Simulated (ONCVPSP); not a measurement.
rhodium: ONCV pseudisation with PW91, scalar-relativistic reference atom.

ONCVPSP 4.0.1 was run on this input:

```
# ATOM AND REFERENCE CONFIGURATION
# atsym  z   nc   nv     iexc    psfile
  Rh 45.00    6    4  -109134      upf
#
#   n    l    f
    1    0    2.00
    2    0    2.00
    2    1    6.00
    3    0    2.00
    3    1    6.00
    3    2   10.00
    4    0    2.00
    4    1    6.00
    4    2    8.50
    5    0    0.50
#
# PSEUDOPOTENTIAL AND OPTIMIZATION
# lmax
    2
#
#   l,   rc,      ep,       ncon, nbas, qcut
    0    1.35    0.00    4    7   10.20
    1    1.05    0.00    5   10    9.20
    2    2.25    0.00    4    9    6.40
#
# LOCAL POTENTIAL
# lloc, lpopt,  rc(5),   dvloc0
    4    4    0.90   -1.00
#
# VANDERBILT-KLEINMAN-BYLANDER PROJECTORs
# l, nproj, debl
    0    2    2.10
    1    2    3.80
    2    2    0.80
#
# MODEL CORE CHARGE
# icmod, fcfact, rcfact
    0    0.00    0.00
#
# LOG DERIVATIVE ANALYSIS
# epsh1, epsh2, depsh
   -4.00    5.00    0.02
#
# OUTPUT GRID
# rlmax, drl
    6.00    0.01
#
# TEST CONFIGURATIONS
# ncnf
    4
# nvcnf
#   n    l    f
    4
    4    0    2.00
    4    1    6.00
    4    2    8.00
    5    0    1.00
#
    4
    4    0    2.00
    4    1    6.00
    4    2    8.00
    5    0    0.00
#
    4
    4    0    2.00
    4    1    6.00
    4    2    7.00
    5    0    0.00
#
    4
    4    0    2.00
    4    1    5.00
    4    2    8.00
    5    0    1.00
#
```

Command:

```bash
oncvpsp.x < Rh.dat > Rh.out
```

Output (shortened: citation, most of the input echo, consistency checks and plot data are left out):

```
ONCVPSP  (Optimized Norm-Conservinng Vanderbilt PSeudopotential)
scalar-relativistic version 4.0.1

#   n    l    f        energy (Ha)
    1    0    2.00    -8.4671984E+02
    2    0    2.00    -1.2270247E+02
    2    1    6.00    -1.0996996E+02
    3    0    2.00    -2.1873395E+01
    3    1    6.00    -1.7687303E+01
    3    2   10.00    -1.0990455E+01
    4    0    2.00    -2.9746363E+00
    4    1    6.00    -1.7979599E+00
    4    2    8.50    -1.7513341E-01
    5    0    0.50    -1.4217276E-01

Reference configufation results
  iterations    40
  all-electron total energy (Ha)   -4.78491861D+03

Begin loop to  construct optimized pseudo wave functions
and semi-local pseudopoentials for all angular momenta

Calculating optimized projector #   1

 for l=   0

    Fraction of norm inside rc  0.868464
    Optimizing pswf for qcut=  10.19 a_B^-1,  ecut=  51.88 Ha
    Residual kinetic energy error=  3.86D-07 Ha

    Energy error per electron        Cutoff
         Ha          eV             Ha
         0.01000     0.27211       27.33
         0.00100     0.02721       34.39
         0.00010     0.00272       40.28
         0.00001     0.00027       44.96

Calculating optimized projector #   2

 for l=   0

    Fraction of norm inside rc  0.030519
    Optimizing pswf for qcut=  10.19 a_B^-1,  ecut=  51.88 Ha
    Residual kinetic energy error=  7.35D-08 Ha

    Energy error per electron        Cutoff
         Ha          eV             Ha
         0.01000     0.27211       19.94
         0.00100     0.02721       29.13
         0.00010     0.00272       36.76
         0.00001     0.00027       42.43

   Wellstate for l =  1  n =  6
     eigenvalue =   2.0020
     asymptotic potential =   2.5020
     half-point radius =  3.2425

Calculating optimized projector #   1

 for l=   1

    Fraction of norm inside rc  0.511867
    Optimizing pswf for qcut=   9.21 a_B^-1,  ecut=  42.38 Ha
    Residual kinetic energy error=  6.33D-04 Ha

    Energy error per electron        Cutoff
         Ha          eV             Ha
         0.01000     0.27211       30.76
         0.00100     0.02721       40.45
         0.00010     0.00272      101.92
         0.00001     0.00027      264.76

Calculating optimized projector #   2

 for l=   1

    Fraction of norm inside rc  0.048396
    Optimizing pswf for qcut=   9.21 a_B^-1,  ecut=  42.38 Ha
    Residual kinetic energy error=  4.36D-04 Ha

    Energy error per electron        Cutoff
         Ha          eV             Ha
         0.01000     0.27211       21.40
         0.00100     0.02721       35.92
         0.00010     0.00272      232.71
         0.00001     0.00027      373.48

   Wellstate for l =  2  n =  5
     eigenvalue =   0.6249
     asymptotic potential =   1.1249
     half-point radius =  4.1921

Calculating optimized projector #   1

 for l=   2

    Fraction of norm inside rc  0.817072
    Optimizing pswf for qcut=   6.40 a_B^-1,  ecut=  20.51 Ha
    Residual kinetic energy error=  1.03D-05 Ha

    Energy error per electron        Cutoff
         Ha          eV             Ha
         0.01000     0.27211       13.26
         0.00100     0.02721       16.12
         0.00010     0.00272       18.53
         0.00001     0.00027       20.88

Calculating optimized projector #   2

 for l=   2

    Fraction of norm inside rc  0.158208
    Optimizing pswf for qcut=   6.40 a_B^-1,  ecut=  20.51 Ha
    Residual kinetic energy error=  1.79D-05 Ha

    Energy error per electron        Cutoff
         Ha          eV             Ha
         0.01000     0.27211       12.94
         0.00100     0.02721       16.22
         0.00010     0.00272       18.87
         0.00001     0.00027       22.51

Construct Vanderbilt / Kleinmman-Bylander projectors

B matrix Hermiticity error, ll=   0
   1   2    2.9224E-04

  Orthonormal projector coefficients  1.8264E+01  2.1281E+00

B matrix Hermiticity error, ll=   1
   1   2   -5.1752E-04

  Orthonormal projector coefficients  1.4195E+01  3.5031E+00

B matrix Hermiticity error, ll=   2
   1   2    7.6604E-05

  Orthonormal projector coefficients  9.0741E+00 -1.0776E+00

Pseudoatom total energy -108.783426

Diagnostic tests using Vanderbilt-Kleinman-Bylander pseudopotentials
  1 or more projectors used as specified by nproj input data

   l    rcore       rmatch      e in        delta e   norm test  slope test

   0   1.3570747   1.3982784  -2.9746363  -0.0000046   1.0001878   1.0001934
   0   1.3570747   1.3982784  -0.1421728   0.0000057   1.0000724   1.0000620

   1   1.0555737   1.0876232  -1.7979599  -0.0000343   1.0001661   1.0002310
   1   1.0555737   1.0876232   2.0020401   0.0000143   1.0005635   1.0005635

   2   2.2564832   2.3249949  -0.1751334  -0.0000011   1.0000794   1.0000835
   2   2.2564832   2.3249949   0.6248666   0.0000034   1.0001601   1.0001601

 Testing for bound ghosts
   n   l    E NL Schr. Eq   E Basis Diag.   E Cutoff

   1   0       -2.974641       -2.974632    102.86
   2   0       -0.142167        0.041585    102.86

   2   1       -1.797994       -1.795151    447.92

   3   2       -0.175135       -0.174617     87.15

 Testing for highly-localized positive-energy ghosts
       l    <radius>/rc     E Basis Diag.   E Cutoff

       0        0.888607       10.364946    102.86  WARNING - GHOST(+)

       2        0.850835       17.195299     87.15  WARNING - GHOST(+)

Test configuration 0

   n   l     f        eae           eps        diff
   1   0  2.0000 -846.71984171
   2   0  2.0000 -122.70246748
   2   1  6.0000 -109.96996327
   3   0  2.0000  -21.87339533
   3   1  6.0000  -17.68730310
   3   2 10.0000  -10.99045451
   4   0  2.0000   -2.97463631   -2.97464087   -4.56D-06
   4   1  6.0000   -1.79795992   -1.79799424   -3.43D-05
   4   2  8.5000   -0.17513341   -0.17513456   -1.15D-06
   5   0  0.5000   -0.14217276   -0.14216709    5.67D-06

    Total energies and differences
      AE_ref= -4.78491861D+03  AE_tst= -4.78491861D+03  dif=  0.00D+00
      PS_ref= -1.08783426D+02  PS_tst= -1.08783426D+02  dif=  1.42D-14
      PSP excitation error= -1.42D-14

Test configuration 1

   n   l     f        eae           eps        diff
   1   0  2.0000 -846.77984660
   2   0  2.0000 -122.76581317
   2   1  6.0000 -110.03307264
   3   0  2.0000  -21.93611094
   3   1  6.0000  -17.75002776
   3   2 10.0000  -11.05342770
   4   0  2.0000   -3.03408330   -3.03343614    6.47D-04
   4   1  6.0000   -1.85512830   -1.85480727    3.21D-04
   4   2  8.0000   -0.22035085   -0.21993274    4.18D-04
   5   0  1.0000   -0.16010637   -0.16031882   -2.12D-04

    Total energies and differences
      AE_ref= -4.78491861D+03  AE_tst= -4.78489540D+03  dif=  2.32D-02
      PS_ref= -1.08783426D+02  PS_tst= -1.08760387D+02  dif=  2.30D-02
      PSP excitation error=  1.73D-04

Test configuration 2

   n   l     f        eae           eps        diff
   1   0  2.0000 -847.06230378
   2   0  2.0000 -123.04414725
   2   1  6.0000 -110.31164868
   3   0  2.0000  -22.21575418
   3   1  6.0000  -18.02965778
   3   2 10.0000  -11.33271110
   4   0  2.0000   -3.31733661   -3.31730226    3.43D-05
   4   1  6.0000   -2.13964081   -2.13963691    3.90D-06
   4   2  8.0000   -0.50177787   -0.50172489    5.30D-05

    Total energies and differences
      AE_ref= -4.78491861D+03  AE_tst= -4.78461889D+03  dif=  3.00D-01
      PS_ref= -1.08783426D+02  PS_tst= -1.08483683D+02  dif=  3.00D-01
      PSP excitation error= -2.36D-05

Test configuration 3

   n   l     f        eae           eps        diff
   1   0  2.0000 -847.55959776
   2   0  2.0000 -123.54565146
   2   1  6.0000 -110.81284757
   3   0  2.0000  -22.71497503
   3   1  6.0000  -18.52887916
   3   2 10.0000  -11.83241340
   4   0  2.0000   -3.80511695   -3.80322960    1.89D-03
   4   1  6.0000   -2.62117598   -2.61985118    1.32D-03
   4   2  7.0000   -0.94876487   -0.94680061    1.96D-03

    Total energies and differences
      AE_ref= -4.78491861D+03  AE_tst= -4.78389920D+03  dif=  1.02D+00
      PS_ref= -1.08783426D+02  PS_tst= -1.07764759D+02  dif=  1.02D+00
      PSP excitation error=  7.40D-04

Test configuration 4

   n   l     f        eae           eps        diff
   1   0  2.0000 -847.35943961
   2   0  2.0000 -123.30842668
   2   1  6.0000 -110.57937859
   3   0  2.0000  -22.47153438
   3   1  6.0000  -18.28553641
   3   2 10.0000  -11.58751434
   4   0  2.0000   -3.52098879   -3.53072098   -9.73D-03
   4   1  5.0000   -2.33087129   -2.33883736   -7.97D-03
   4   2  8.0000   -0.64873206   -0.64717276    1.56D-03
   5   0  1.0000   -0.45351702   -0.45415603   -6.39D-04

    Total energies and differences
      AE_ref= -4.78491861D+03  AE_tst= -4.78281168D+03  dif=  2.11D+00
      PS_ref= -1.08783426D+02  PS_tst= -1.06671771D+02  dif=  2.11D+00
      PSP excitation error= -4.72D-03
```

The run took about 4.2 s on one core of a shared server CPU.
